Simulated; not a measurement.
Species: Si10Ge19H36 nanodot, form with Ge on sites drawn at random (charge 0, multiplicity 1).

The numbers are results of PBE-D3(BJ)/def2-SVP, not measurements. No frequencies were computed at this level.

Input:
```yaml
crystal:
  periodic: [false, false, false]
  atoms:
    - { symbol: Si, position_ang: [0.049485, -0.048432, -0.057197] }
    - { symbol: Ge, position_ang: [-1.366085, -1.515761, 1.352042] }
    - { symbol: Ge, position_ang: [-1.492914, 1.346801, -1.431788] }
    - { symbol: Si, position_ang: [1.530405, -1.51229, -1.361188] }
    - { symbol: Ge, position_ang: [1.427338, 1.340063, 1.468126] }
    - { symbol: Ge, position_ang: [-2.804335, -2.821961, -0.182569] }
    - { symbol: Si, position_ang: [-2.959263, -0.048012, -2.781723] }
    - { symbol: Ge, position_ang: [-2.817078, -0.068379, 2.735692] }
    - { symbol: Ge, position_ang: [-2.711696, 2.876577, 0.105622] }
    - { symbol: Ge, position_ang: [-0.028239, -2.870291, -2.64461] }
    - { symbol: Si, position_ang: [-0.045849, -2.896835, 2.809213] }
    - { symbol: Ge, position_ang: [0.000847, 2.766273, -2.809187] }
    - { symbol: Ge, position_ang: [-0.087452, 2.825089, 2.761442] }
    - { symbol: Si, position_ang: [2.972834, -2.723338, 0.103631] }
    - { symbol: Ge, position_ang: [2.758897, -0.04308, -2.842691] }
    - { symbol: Si, position_ang: [2.832943, -0.036746, 2.882485] }
    - { symbol: Ge, position_ang: [2.808685, 2.742905, -0.020809] }
    - { symbol: Si, position_ang: [-4.288696, -1.495344, -1.493479] }
    - { symbol: Ge, position_ang: [-4.143782, 1.541272, 1.524714] }
    - { symbol: Si, position_ang: [-1.540764, -4.300793, -1.524031] }
    - { symbol: Ge, position_ang: [-1.505489, -1.481645, -3.994943] }
    - { symbol: Ge, position_ang: [-1.547243, 1.449987, 4.114908] }
    - { symbol: Si, position_ang: [-1.47857, 4.31665, 1.543711] }
    - { symbol: Ge, position_ang: [1.543192, -4.032469, 1.480693] }
    - { symbol: Ge, position_ang: [1.410119, -1.523619, 4.068823] }
    - { symbol: Ge, position_ang: [1.49106, 1.492014, -4.217199] }
    - { symbol: Ge, position_ang: [1.536503, 4.131444, -1.532972] }
    - { symbol: Si, position_ang: [4.239618, -1.397386, 1.578276] }
    - { symbol: Ge, position_ang: [4.141539, 1.483098, -1.585302] }
    - { symbol: H, position_ang: [-3.678262, -3.692632, 0.73394] }
    - { symbol: H, position_ang: [-3.68763, 0.842801, -3.704606] }
    - { symbol: H, position_ang: [-3.734301, -0.892172, 3.655401] }
    - { symbol: H, position_ang: [-3.663522, 3.713742, -0.767751] }
    - { symbol: H, position_ang: [0.789464, -3.684837, -3.656502] }
    - { symbol: H, position_ang: [-0.868581, -3.793322, 3.634386] }
    - { symbol: H, position_ang: [-0.826246, 3.689162, -3.71918] }
    - { symbol: H, position_ang: [0.787271, 3.61652, 3.749559] }
    - { symbol: H, position_ang: [3.796158, -3.640265, -0.711995] }
    - { symbol: H, position_ang: [3.701291, -0.846418, -3.751622] }
    - { symbol: H, position_ang: [3.525062, 0.849773, 3.836276] }
    - { symbol: H, position_ang: [3.744354, 3.664717, 0.777467] }
    - { symbol: H, position_ang: [-5.037552, -2.39286, -2.390429] }
    - { symbol: H, position_ang: [-5.294768, -0.817695, -0.667892] }
    - { symbol: H, position_ang: [-5.392628, 0.989124, 0.85647] }
    - { symbol: H, position_ang: [-4.784552, 2.465973, 2.554966] }
    - { symbol: H, position_ang: [-2.414419, -4.971463, -2.494626] }
    - { symbol: H, position_ang: [-0.860462, -5.356148, -0.772916] }
    - { symbol: H, position_ang: [-2.411699, -2.438984, -4.764286] }
    - { symbol: H, position_ang: [-0.806916, -0.824926, -5.170652] }
    - { symbol: H, position_ang: [-2.529792, 2.383322, 4.812894] }
    - { symbol: H, position_ang: [-0.876118, 0.825456, 5.326089] }
    - { symbol: H, position_ang: [-2.397832, 5.014812, 2.454133] }
    - { symbol: H, position_ang: [-0.710419, 5.322037, 0.804287] }
    - { symbol: H, position_ang: [0.978425, -5.237841, 0.752286] }
    - { symbol: H, position_ang: [2.446331, -4.777095, 2.450441] }
    - { symbol: H, position_ang: [0.773383, -0.916403, 5.301317] }
    - { symbol: H, position_ang: [2.363422, -2.488067, 4.764744] }
    - { symbol: H, position_ang: [0.843912, 0.855355, -5.434695] }
    - { symbol: H, position_ang: [2.471179, 2.451669, -4.879978] }
    - { symbol: H, position_ang: [0.891538, 5.362968, -0.914637] }
    - { symbol: H, position_ang: [2.495602, 4.786791, -2.519829] }
    - { symbol: H, position_ang: [5.03272, -2.265303, 2.464946] }
    - { symbol: H, position_ang: [5.231056, -0.606826, 0.837999] }
    - { symbol: H, position_ang: [5.37333, 0.839505, -0.966604] }
    - { symbol: H, position_ang: [4.805191, 2.473737, -2.529089] }
basis:
  gaussian: { orbitals: def2-svp }
hamiltonian:
  xc: pbe
  dispersion: d3bj
relax:
  max_steps: 150
  f_tol: 0.02
scf:
  lower_state_search: "off"
```

Output:

```
Functional definition: PBE
these checks for a lower state are left out or cut short: stability, starts, cluster_reference, orbital_swaps, neighbouring_geometries, increment
10717 factors; their error is unknown
mean field evaluation 1: about -1152850.3978 eV, gradient 8.7e1 eV
mean field evaluation 2: about -1152840.5296 eV, gradient 1.1e2 eV
mean field evaluation 4: about -1152860.8598 eV, gradient 1.0e1 eV
mean field evaluation 8: about -1152861.1073 eV, gradient 1.6e0 eV
mean field evaluation 16: about -1152860.2290 eV, gradient 6.7e-2 eV
mean field -1152860.22901800 eV, -42366.8319796819 hartree, gradient 2.4e-6 eV, S^2 0.000000; 0 other end points of the search recorded, 0 dependent functions left out
reference -1152860.22912563 eV, -42366.8319836371 hartree; 392, 392 occupied and 576, 576 virtual orbitals, 10717 factors
relax step   1: F+E_penalty+E_count = -1152865.21114232 eV  Δ(F+E_penalty+E_count) = +0.000e0 eV  max|allowed force component| = 8.353e-1 eV/Å  Δτ_max = 0.0000 Å  (25 SCF iters, accepted)
these checks for a lower state are left out or cut short: stability, starts, cluster_reference, orbital_swaps, neighbouring_geometries, increment
10717 factors; their error is unknown
mean field evaluation 32: about -1152861.9969 eV, gradient 1.9e0 eV
mean field -1152861.08204156 eV, -42366.8633277196 hartree, gradient 1.5e-6 eV, S^2 0.000000; 0 other end points of the search recorded, 0 dependent functions left out
reference -1152861.08214718 eV, -42366.8633316009 hartree; 392, 392 occupied and 576, 576 virtual orbitals, 10717 factors
relax step   2: F+E_penalty+E_count = -1152866.09777474 eV  Δ(F+E_penalty+E_count) = -8.866e-1 eV  max|allowed force component| = 5.455e-1 eV/Å  Δτ_max = 0.1915 Å  (26 SCF iters, accepted)
these checks for a lower state are left out or cut short: stability, starts, cluster_reference, orbital_swaps, neighbouring_geometries, increment
10717 factors; their error is unknown
mean field -1152861.44892355 eV, -42366.8768103841 hartree, gradient 1.9e-6 eV, S^2 0.000000; 0 other end points of the search recorded, 0 dependent functions left out
reference -1152861.44902994 eV, -42366.8768142937 hartree; 392, 392 occupied and 576, 576 virtual orbitals, 10717 factors
relax step   3: F+E_penalty+E_count = -1152866.44116837 eV  Δ(F+E_penalty+E_count) = -3.434e-1 eV  max|allowed force component| = 1.354e-1 eV/Å  Δτ_max = 0.1242 Å  (21 SCF iters, accepted)
these checks for a lower state are left out or cut short: stability, starts, cluster_reference, orbital_swaps, neighbouring_geometries, increment
10717 factors; their error is unknown
mean field -1152861.47082764 eV, -42366.8776153443 hartree, gradient 2.1e-6 eV, S^2 0.000000; 0 other end points of the search recorded, 0 dependent functions left out
reference -1152861.47093379 eV, -42366.8776192452 hartree; 392, 392 occupied and 576, 576 virtual orbitals, 10717 factors
relax step   4: F+E_penalty+E_count = -1152866.47923874 eV  Δ(F+E_penalty+E_count) = -3.807e-2 eV  max|allowed force component| = 4.755e-2 eV/Å  Δτ_max = 0.0823 Å  (21 SCF iters, accepted)
these checks for a lower state are left out or cut short: stability, starts, cluster_reference, orbital_swaps, neighbouring_geometries, increment
10717 factors; their error is unknown
mean field -1152861.46599980 eV, -42366.8774379246 hartree, gradient 2.3e-6 eV, S^2 0.000000; 0 other end points of the search recorded, 0 dependent functions left out
reference -1152861.46610586 eV, -42366.8774418221 hartree; 392, 392 occupied and 576, 576 virtual orbitals, 10717 factors
relax step   5: F+E_penalty+E_count = -1152866.48072470 eV  Δ(F+E_penalty+E_count) = -1.486e-3 eV  max|allowed force component| = 8.852e-2 eV/Å  Δτ_max = 0.0701 Å  (21 SCF iters, accepted)
these checks for a lower state are left out or cut short: stability, starts, cluster_reference, orbital_swaps, neighbouring_geometries, increment
10717 factors; their error is unknown
mean field evaluation 64: about -1152861.4768 eV, gradient 3.8e-4 eV
mean field -1152861.47683488 eV, -42366.8778361064 hartree, gradient 1.3e-6 eV, S^2 0.000000; 0 other end points of the search recorded, 0 dependent functions left out
reference -1152861.47694096 eV, -42366.8778400048 hartree; 392, 392 occupied and 576, 576 virtual orbitals, 10717 factors
relax step   6: F+E_penalty+E_count = -1152866.48793051 eV  Δ(F+E_penalty+E_count) = -7.206e-3 eV  max|allowed force component| = 9.176e-3 eV/Å  Δτ_max = 0.0297 Å  (22 SCF iters, accepted)
Total energy: -1152866.48803659 eV, -42367.0619943725 hartree
Atom 0 at     0.011955    -0.014591     0.003651 Å, force    -0.000591    -0.000752     0.000828 eV/Å
Atom 1 at    -1.373900    -1.413351     1.389637 Å, force     0.001016     0.001911     0.006891 eV/Å
Atom 2 at    -1.390294     1.360025    -1.387412 Å, force     0.000916    -0.003357     0.004689 eV/Å
Atom 3 at     1.382877    -1.378819    -1.341417 Å, force     0.003815    -0.000693    -0.001583 eV/Å
Atom 4 at     1.391794     1.373521     1.403499 Å, force    -0.002034     0.005806    -0.009176 eV/Å
Atom 5 at    -2.801410    -2.811374    -0.045196 Å, force     0.001046     0.005167    -0.002037 eV/Å
Atom 6 at    -2.789151    -0.033560    -2.767638 Å, force    -0.004358     0.001881    -0.002321 eV/Å
Atom 7 at    -2.807795    -0.024918     2.830800 Å, force    -0.001438    -0.001003    -0.001863 eV/Å
Atom 8 at    -2.801822     2.795056     0.030161 Å, force    -0.000409    -0.004796     0.000031 eV/Å
Atom 9 at     0.022093    -2.805419    -2.727241 Å, force    -0.002002    -0.002176     0.002561 eV/Å
Atom 10 at     0.016282    -2.816250     2.765988 Å, force     0.002094     0.004552     0.003348 eV/Å
Atom 11 at     0.007611     2.785834    -2.825979 Å, force    -0.000653    -0.003985     0.002604 eV/Å
Atom 12 at    -0.029571     2.811125     2.807695 Å, force    -0.001220    -0.004131     0.002350 eV/Å
Atom 13 at     2.777707    -2.712846     0.014101 Å, force    -0.002702    -0.002957    -0.001169 eV/Å
Atom 14 at     2.789374    -0.047385    -2.776608 Å, force    -0.003710     0.000741     0.001325 eV/Å
Atom 15 at     2.768675    -0.036106     2.787410 Å, force    -0.007504    -0.001725     0.002206 eV/Å
Atom 16 at     2.825601     2.795917    -0.004368 Å, force     0.002690     0.001230     0.001839 eV/Å
Atom 17 at    -4.163743    -1.475373    -1.508746 Å, force    -0.002296    -0.001851     0.002429 eV/Å
Atom 18 at    -4.233927     1.504860     1.548491 Å, force     0.001092     0.000966     0.004792 eV/Å
Atom 19 at    -1.496865    -4.207600    -1.500415 Å, force    -0.000188    -0.003977     0.001828 eV/Å
Atom 20 at    -1.507403    -1.520638    -4.155065 Å, force     0.000993     0.000956    -0.001158 eV/Å
Atom 21 at    -1.529414     1.512692     4.251217 Å, force    -0.000392    -0.006221     0.001107 eV/Å
Atom 22 at    -1.504630     4.187554     1.500071 Å, force     0.005353     0.000927    -0.006662 eV/Å
Atom 23 at     1.528349    -4.161919     1.471633 Å, force     0.001473     0.000380    -0.000894 eV/Å
Atom 24 at     1.479639    -1.525295     4.168582 Å, force     0.000918    -0.003167     0.000747 eV/Å
Atom 25 at     1.519380     1.464064    -4.234738 Å, force     0.002814     0.004320     0.001525 eV/Å
Atom 26 at     1.519974     4.214017    -1.524074 Å, force     0.005129    -0.003145     0.000543 eV/Å
Atom 27 at     4.127127    -1.454867     1.485473 Å, force     0.004342    -0.000035    -0.004042 eV/Å
Atom 28 at     4.236649     1.498746    -1.536369 Å, force    -0.004928     0.004982    -0.002190 eV/Å
Atom 29 at    -3.715557    -3.686847     0.867921 Å, force     0.002521     0.000703    -0.001229 eV/Å
Atom 30 at    -3.646337     0.863396    -3.631721 Å, force    -0.002272    -0.000434    -0.001703 eV/Å
Atom 31 at    -3.685653    -0.973033     3.707926 Å, force     0.001196     0.001121     0.001721 eV/Å
Atom 32 at    -3.681906     3.685854    -0.902525 Å, force    -0.001063    -0.001165     0.001513 eV/Å
Atom 33 at     0.962442    -3.675973    -3.618291 Å, force    -0.001359    -0.000595    -0.000072 eV/Å
Atom 34 at    -0.872016    -3.696142     3.615167 Å, force     0.000193     0.000458     0.001514 eV/Å
Atom 35 at    -0.932094     3.664955    -3.710637 Å, force     0.002040     0.002717    -0.002730 eV/Å
Atom 36 at     0.899873     3.708969     3.683666 Å, force     0.001339     0.003357    -0.001398 eV/Å
Atom 37 at     3.661812    -3.544472    -0.887682 Å, force    -0.001369    -0.002341     0.001789 eV/Å
Atom 38 at     3.657761    -1.014551    -3.641956 Å, force     0.001504     0.000977     0.001394 eV/Å
Atom 39 at     3.633655     0.842341     3.661974 Å, force     0.003374     0.000977    -0.000722 eV/Å
Atom 40 at     3.710224     3.685421     0.925940 Å, force    -0.000463     0.000313    -0.001651 eV/Å
Atom 41 at    -4.863177    -2.410814    -2.466609 Å, force     0.001811     0.000791    -0.005134 eV/Å
Atom 42 at    -5.218094    -0.726717    -0.739332 Å, force    -0.004385     0.002470    -0.001427 eV/Å
Atom 43 at    -5.392593     0.784335     0.809463 Å, force    -0.001141    -0.002781    -0.003318 eV/Å
Atom 44 at    -4.864136     2.509646     2.561850 Å, force     0.000543     0.000908    -0.000541 eV/Å
Atom 45 at    -2.434023    -4.839445    -2.502080 Å, force    -0.000497     0.001103    -0.004136 eV/Å
Atom 46 at    -0.806890    -5.312565    -0.748501 Å, force     0.004663    -0.003646    -0.001316 eV/Å
Atom 47 at    -2.494386    -2.538572    -4.804709 Å, force     0.001983     0.001798     0.002083 eV/Å
Atom 48 at    -0.767750    -0.778900    -5.300120 Å, force    -0.000865    -0.000713     0.000606 eV/Å
Atom 49 at    -2.544439     2.505042     4.897438 Å, force     0.000032     0.004594    -0.001833 eV/Å
Atom 50 at    -0.769179     0.791973     5.396827 Å, force    -0.000133     0.003011     0.000240 eV/Å
Atom 51 at    -2.461732     4.869369     2.448645 Å, force    -0.002022    -0.000218     0.004560 eV/Å
Atom 52 at    -0.755650     5.255137     0.748912 Å, force    -0.002457     0.001084     0.002197 eV/Å
Atom 53 at     0.809697    -5.298443     0.698159 Å, force    -0.001417    -0.001208    -0.002183 eV/Å
Atom 54 at     2.537260    -4.822928     2.459602 Å, force    -0.000328     0.000557     0.000537 eV/Å
Atom 55 at     0.715131    -0.767949     5.286918 Å, force     0.000164     0.001251    -0.000268 eV/Å
Atom 56 at     2.473681    -2.510224     4.856558 Å, force     0.000939     0.000920    -0.002479 eV/Å
Atom 57 at     0.775847     0.720985    -5.377196 Å, force     0.000868    -0.000189     0.002129 eV/Å
Atom 58 at     2.539252     2.447785    -4.886218 Å, force     0.001456    -0.000079     0.000502 eV/Å
Atom 59 at     0.771436     5.354751    -0.784098 Å, force    -0.002435     0.002036     0.000403 eV/Å
Atom 60 at     2.522555     4.868790    -2.523527 Å, force    -0.001866     0.001172    -0.001812 eV/Å
Atom 61 at     4.810949    -2.428478     2.416665 Å, force     0.000960    -0.002223     0.001043 eV/Å
Atom 62 at     5.195993    -0.686357     0.755765 Å, force    -0.001732    -0.000980    -0.000401 eV/Å
Atom 63 at     5.419244     0.790191    -0.824606 Å, force     0.001865    -0.004815     0.004514 eV/Å
Atom 64 at     4.833636     2.500371    -2.572729 Å, force    -0.000915    -0.000777    -0.000937 eV/Å
Dipole moment:    -0.018914     0.013614     0.003141 e Å
Checks for a lower state left out: stability, starts, cluster_reference, orbital_swaps, neighbouring_geometries, increment
```

Cost: around 30 core-minutes (rough).
